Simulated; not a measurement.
The numbers below are computed, except where a source is named.
Hs2+, 106 electrons, occupied as [Rn] 5f14 6d5 7s1. Code: a radial shooting solver on a logarithmic mesh with Libxc functionals. Model: Dirac Kohn-Sham, LDA (Slater exchange, Perdew-Wang correlation), spin-unpolarised, spherical densities, point nucleus; open shells fill j = l - 1/2 first.

Normalised radial functions P(r) = r R(r) (large component), r in bohr:

| r | 6p1/2 | 5f5/2 | 5f7/2 |
|---|---|---|---|
| 0.0007482 | 0.0282 | 0.0000 | 0.0000 |
| 0.001209 | 0.0400 | 0.0000 | 0.0000 |
| 0.001954 | 0.0577 | 0.0000 | 0.0000 |
| 0.003158 | 0.0848 | 0.0000 | 0.0000 |
| 0.005104 | 0.1251 | 0.0001 | 0.0000 |
| 0.008248 | 0.1790 | 0.0003 | 0.0002 |
| 0.01333 | 0.2303 | 0.0014 | 0.0011 |
| 0.02154 | 0.2225 | 0.0070 | 0.0056 |
| 0.03481 | 0.0596 | 0.0313 | 0.0269 |
| 0.05626 | -0.2396 | 0.1188 | 0.1071 |
| 0.09165 | -0.2533 | 0.3508 | 0.3281 |
| 0.1481 | 0.3039 | 0.6571 | 0.6358 |
| 0.2394 | 0.2260 | 0.5161 | 0.5299 |
| 0.3868 | -0.6229 | -0.4669 | -0.4163 |
| 0.6251 | 0.2133 | -1.2320 | -1.2069 |
| 1.01 | 1.1470 | -0.8785 | -0.8985 |
| 1.633 | 0.5652 | -0.2770 | -0.2991 |
| 2.639 | 0.0733 | -0.0365 | -0.0428 |
| 4.264 | 0.0017 | -0.0013 | -0.0018 |
| 6.891 | 0.0000 | 0.0000 | 0.0000 |
| 11.14 | 0.0000 | 0.0000 | 0.0000 |

6p1/2: eigenvalue -90.313 eV, 4 radial nodes at r = 0.0386, 0.117, 0.269, 0.584 bohr, <r> = 1.11 bohr, 90 % of the charge inside 1.59 bohr. 5f5/2: eigenvalue -63.364 eV, 1 radial node at r = 0.318 bohr, <r> = 0.794 bohr, 90 % of the charge inside 1.21 bohr. 5f7/2: eigenvalue -58.867 eV, 1 radial node at r = 0.324 bohr, <r> = 0.815 bohr, 90 % of the charge inside 1.25 bohr.

Run time: the run behind this needed 0.27 s on one thread (processor not recorded).
